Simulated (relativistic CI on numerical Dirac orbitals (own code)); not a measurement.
**Energy levels of Pa¹³⁺**

Computed by Dirac-Coulomb-Breit CI, KLI orbitals optimised for each configuration, QED by a radiative potential, unscaled Slater integrals (own radial code, finite nucleus).

Configurations in the expansion (outside the closed core [Kr] 4d10 4f14 5s2): 5p⁶5d¹⁰, 5p⁶5d⁹5f, 5p⁶5d⁹6s, 5p⁶5d⁹6p, 5p⁶5d⁹5g, 5p⁵5d¹⁰5f, 5p⁶5d⁹6d, 5p⁶5d⁹7s, 5p⁵5d¹⁰5g, 5p⁶5d⁹7p. Double excitations out of closed p, d and f shells are left out; levels of such configurations are missing from the list, as are those of other unlisted configurations, and high levels can miss mixing partners.

```
No.  Configuration  Term  J  E (cm⁻¹)    %  Next component (%)         jj configuration (%)
  1        5p⁶5d¹⁰    ¹S  0         0  100                                     closed (100)
  2       5p⁶5d⁹6s    ³D  3    546617  100                                 5d5/2^5 6s (100)
  3       5p⁶5d⁹6s    ¹D  2    553597   50               50 ³D              5d5/2^5 6s (99)
  4       5p⁶5d⁹6s    ³D  1    610467  100                         5d3/2^3 5d5/2^6 6s (100)
  5       5p⁶5d⁹6s    ³D  2    615709   50               50 ¹D      5d3/2^3 5d5/2^6 6s (99)
  6       5p⁶5d⁹6p   ³P°  2    727634   57              29 ³D°           5d5/2^5 6p1/2 (98)
  7       5p⁶5d⁹6p   ³F°  3    731440   47              33 ¹F°           5d5/2^5 6p1/2 (99)
  8       5p⁶5d⁹5f   ³P°  0    779892  100                              5d5/2^5 5f5/2 (100)
  9       5p⁶5d⁹5f   ³P°  1    786276   80              12 ³D°           5d5/2^5 5f5/2 (76)
 10       5p⁶5d⁹6p   ³F°  2    791149   76              13 ¹D°   5d3/2^3 5d5/2^6 6p1/2 (95)
 11       5p⁶5d⁹6p   ³D°  1    801162   43              25 ¹P°   5d3/2^3 5d5/2^6 6p1/2 (89)
 12       5p⁶5d⁹5f   ³P°  2    802156   62              30 ³D°           5d5/2^5 5f7/2 (54)
 13       5p⁶5d⁹5f   ³H°  5    806023   62              35 ¹H°           5d5/2^5 5f5/2 (98)
 14       5p⁶5d⁹5f   ³H°  6    807114  100                              5d5/2^5 5f7/2 (100)
 15       5p⁶5d⁹5f   ³F°  3    817049   55              36 ³D°           5d5/2^5 5f5/2 (79)
 16       5p⁶5d⁹5f   ¹D°  2    817078   43              35 ³F°           5d5/2^5 5f5/2 (56)
 17       5p⁶5d⁹5f   ³G°  4    819741   40              37 ³F°           5d5/2^5 5f5/2 (81)
 18       5p⁶5d⁹5f   ³F°  4    824859   39              39 ¹G°           5d5/2^5 5f7/2 (78)
 19       5p⁶5d⁹5f   ³G°  5    831977   77              21 ¹H°           5d5/2^5 5f7/2 (99)
 20       5p⁶5d⁹5f   ¹F°  3    837054   38              34 ³D°           5d5/2^5 5f7/2 (74)
 21       5p⁶5d⁹5f   ³D°  1    843398   72     10 5p⁶5d⁹6p ³P°   5d3/2^3 5d5/2^6 5f5/2 (33)
 22       5p⁶5d⁹6p   ³F°  4    843719   93      4 5p⁶5d⁹5f ³F°           5d5/2^5 6p3/2 (93)
 23       5p⁶5d⁹6p   ¹D°  2    848551   52              34 ³P°           5d5/2^5 6p3/2 (97)
 24       5p⁶5d⁹6p   ¹P°  1    850220   55              25 ³P°           5d5/2^5 6p3/2 (78)
 25       5p⁶5d⁹6p   ³D°  3    855321   71              26 ¹F°           5d5/2^5 6p3/2 (98)
 26       5p⁶5d⁹5f   ³H°  4    867561   72              19 ¹G°   5d3/2^3 5d5/2^6 5f5/2 (94)
 27       5p⁶5d⁹5f   ¹D°  2    868438   37              33 ³P°   5d3/2^3 5d5/2^6 5f7/2 (71)
 28       5p⁶5d⁹5f   ³F°  2    878567   57              26 ³D°   5d3/2^3 5d5/2^6 5f5/2 (76)
 29       5p⁶5d⁹5f   ¹H°  5    881556   44              35 ³H°   5d3/2^3 5d5/2^6 5f7/2 (98)
 30       5p⁶5d⁹5f   ³G°  3    888505   52              32 ³F°   5d3/2^3 5d5/2^6 5f7/2 (64)
 31       5p⁶5d⁹5f   ³G°  4    894893   47              33 ¹G°   5d3/2^3 5d5/2^6 5f7/2 (97)
 32       5p⁶5d⁹5f   ¹F°  3    897081   58              20 ³G°   5d3/2^3 5d5/2^6 5f5/2 (63)
 33       5p⁶5d⁹6p   ³P°  0    898500  100                      5d3/2^3 5d5/2^6 6p3/2 (100)
 34       5p⁶5d⁹6p   ³D°  1    910719   51              39 ³P°   5d3/2^3 5d5/2^6 6p3/2 (98)
 35       5p⁶5d⁹6p   ³F°  3    910998   49              38 ¹F°   5d3/2^3 5d5/2^6 6p3/2 (95)
 36       5p⁶5d⁹6p   ³D°  2    917466   55              23 ¹D°   5d3/2^3 5d5/2^6 6p3/2 (99)
 37       5p⁶5d⁹5f   ¹P°  1   1062159   97               1 ³D°   5d3/2^3 5d5/2^6 5f5/2 (52)
 38       5p⁶5d⁹6d    ³S  1   1102193   56               39 ³P           5d5/2^5 6d3/2 (92)
 39       5p⁶5d⁹6d    ³G  4   1110466   53               42 ¹G           5d5/2^5 6d3/2 (99)
 40       5p⁶5d⁹6d    ³D  2   1113557   49               36 ³P           5d5/2^5 6d3/2 (97)
 41       5p⁶5d⁹6d    ³F  3   1117649   46               26 ³D           5d5/2^5 6d3/2 (99)
 42       5p⁶5d⁹6d    ¹P  1   1126129   56               23 ³D           5d5/2^5 6d5/2 (92)
 43       5p⁶5d⁹6d    ³G  5   1127512  100                              5d5/2^5 6d5/2 (100)
 44       5p⁶5d⁹6d    ³D  3   1134809   57               37 ¹F           5d5/2^5 6d5/2 (98)
 45       5p⁶5d⁹6d    ¹D  2   1135296   49               38 ³P           5d5/2^5 6d5/2 (97)
```

Energies count from the lowest computed level; ° marks odd parity. Filled j subshells are mostly left out of the jj labels.

The mean weight of the leading LS term, summed over parents, in these 45 levels is 63 %, and that of the leading jj configuration (from the same eigenvectors) 88 %, so jj coupling describes them better and the LS labels are nominal.

At this charge transitions that keep the count of f electrons are usually good to a few per cent. Levels and lines within the n = 5 or 6 shells can be off by up to 10 % or somewhat more, and those that change n by about 2 %, since core polarisation is missing. Levels that differ in their count of f electrons can be misplaced by several ten thousand cm⁻¹, since the correlation energy of f electrons is missing or only estimated; rates across such gaps can be off by orders of magnitude.

LS names give the leading component of a level, which can be under half, so a name can repeat, a term be missing and a line seem to break the LS rules.

The calculation behind this took 1 s on one thread of Intel Xeon Platinum 8488C (Sapphire Rapids). The host was shared with other jobs.
